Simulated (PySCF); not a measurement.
Species: In(OMe2)Cl3, C2H6Cl3InO.
Bonds: In1–O2, In1–Cl11, In1–Cl12, In1–Cl13, O2–C3, O2–C4. Hydrogens: H5, H6, H7 on C3; H8, H9, H10 on C4.

Computed by this run: PBE0-D3(BJ)/def2-SVP geometry optimisation, gas phase, def2 core potentials past Kr in PySCF; density fitting, grid level 1; the optimiser is geomeTRIC in internal coordinates, started from a GFN2-xTB structure with every atom displaced at random (about 0.03 Å).

At the end of the run (lengths in Å): In1–O2 2.263, In1–Cl11 2.341, C4–H10 1.098, O2–C4 1.420, In1–Cl12 2.343, C4–H9 1.101, In1–Cl13 2.339, In1–O2–C4 116.4°, O2–In1–Cl12 94.5°, Cl11–In1–Cl13 122.0°, In1–O2–C3 116.6°, Cl11–In1–O2–C3 -171°, H5–C3–O2–In1 42°, H8–C4–O2–In1 79°.

**Question.** These geometries were met on the way; a selection of coordinates is given. Order them by energy above the end point, lowest first.
A. In1–O2 2.329, In1–Cl11 2.336, C4–H10 1.093, O2–C4 1.428, In1–Cl12 2.350, C4–H9 1.097, In1–Cl13 2.337, In1–O2–C4 112.7°, O2–In1–Cl12 91.7°, Cl11–In1–Cl13 124.3°, In1–O2–C3 114.9°, Cl11–In1–O2–C3 -178°, H5–C3–O2–In1 48°, H8–C4–O2–In1 74°
B. In1–O2 2.280, In1–Cl11 2.341, C4–H10 1.100, O2–C4 1.424, In1–Cl12 2.352, C4–H9 1.100, In1–Cl13 2.335, In1–O2–C4 113.4°, O2–In1–Cl12 94.0°, Cl11–In1–Cl13 123.6°, In1–O2–C3 115.2°, Cl11–In1–O2–C3 -178°, H5–C3–O2–In1 47°, H8–C4–O2–In1 73°
C. In1–O2 2.485, In1–Cl11 2.215, C4–H10 0.976, O2–C4 1.493, In1–Cl12 2.403, C4–H9 1.152, In1–Cl13 2.302, In1–O2–C4 112.2°, O2–In1–Cl12 91.1°, Cl11–In1–Cl13 125.0°, In1–O2–C3 114.1°, Cl11–In1–O2–C3 -176°, H5–C3–O2–In1 48°, H8–C4–O2–In1 77°

**Answer.** B (0.007 eV), A (0.038 eV), C (0.847 eV).

```json
{"step": "2", "E above end (eV)": "0.007", "rms distance from the end, all atoms (Å)": "0.071", "largest force (eV/Å)": "0.166", "rms shift of all bonds from the end (Å)": "0.006"}
{"step": "1", "E above end (eV)": "0.038", "rms distance from the end, all atoms (Å)": "0.086", "largest force (eV/Å)": "0.592", "rms shift of all bonds from the end (Å)": "0.020"}
{"step": "0", "E above end (eV)": "0.847", "rms distance from the end, all atoms (Å)": "0.113", "largest force (eV/Å)": "8.860", "rms shift of all bonds from the end (Å)": "0.089"}
```

Rows stand in the order of the answer.

Run time: the PBE0-D3(BJ)/def2-SVP geometry optimisation behind this (13 atoms in its input) took 3.4 min of wall time on one thread of AMD EPYC 9R45, with a peak memory of 0.64 GiB. The host was shared with other jobs.
